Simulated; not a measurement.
An input meant for C₈H₁₂AuN₄⁺ (charge 1, triplet; atoms displaced at random, 0.08 Å in each coordinate; with a point charge).

```yaml
crystal:
  periodic: [false, false, false]
  atoms:
    - {symbol: Au, position_ang: [-0.778430, 1.163932, 0.893568]}
    - {symbol: N, position_ang: [-0.124166, 0.288445, 2.624341]}
    - {symbol: C, position_ang: [-0.157629, -0.336443, 3.615164]}
    - {symbol: C, position_ang: [0.236423, -0.861073, 4.889175]}
    - {symbol: H, position_ang: [-0.680592, -1.400533, 5.243035]}
    - {symbol: H, position_ang: [0.761987, -0.271703, 5.632682]}
    - {symbol: H, position_ang: [1.124697, -1.835378, 4.641476]}
    - {symbol: N, position_ang: [1.200939, -0.531391, -0.492833]}
    - {symbol: C, position_ang: [2.536800, -0.522833, -0.892697]}
    - {symbol: C, position_ang: [3.971559, -0.369228, -1.306164]}
    - {symbol: H, position_ang: [3.938635, -0.273827, -2.393638]}
    - {symbol: H, position_ang: [4.334697, -0.970442, -0.750043]}
    - {symbol: H, position_ang: [4.230225, 0.704336, -0.987323]}
    - {symbol: N, position_ang: [-1.293185, 2.391595, -0.445137]}
    - {symbol: C, position_ang: [-1.606663, 2.905853, -1.427495]}
    - {symbol: C, position_ang: [-2.145132, 3.600677, -2.675815]}
    - {symbol: H, position_ang: [-3.394962, 3.349876, -2.849467]}
    - {symbol: H, position_ang: [-1.562215, 3.370722, -3.623063]}
    - {symbol: H, position_ang: [-2.227991, 4.839553, -2.346603]}
    - {symbol: N, position_ang: [-2.424557, -0.864266, -0.037975]}
    - {symbol: C, position_ang: [-1.798994, -1.863671, -0.530156]}
    - {symbol: C, position_ang: [-1.255036, -2.813124, -1.281038]}
    - {symbol: H, position_ang: [0.030080, -2.532079, -1.296521]}
    - {symbol: H, position_ang: [-1.587038, -2.983457, -2.336998]}
    - {symbol: H, position_ang: [-1.391127, -3.891043, -0.803031]}
basis:
  gaussian: {orbitals: def2-mTZVPP, fitting: {mean_field: cc-pVTZ-jkfit}, point_charges: [{charge: 2.00, position_ang: [8.449, -0.524, 0.540]}]}
total_charge: 1
magnetization: {spin_polarized: true, initial_magnetization: 2}
hamiltonian: {xc: {name: r2SCAN}}
correlation: {method: rpa}
```

```sh
$ dft run in.yaml --threads 6 --pin off --events-out ev --progress --plain --max-ram 7833MiB
```

Question: Predict how the program answers.

Answer: The input was rejected before any iteration.
```
Functional definition: r2SCAN
Error: [file] the basis set cc-pVTZ-JKFIT has no functions for Au
```

Timing: the run behind this (25 atoms in its input) lasted 0.5 s of wall time on 6 threads of Intel Xeon at 2.5 GHz. The host was shared, so the time is rough. The program was a development build.
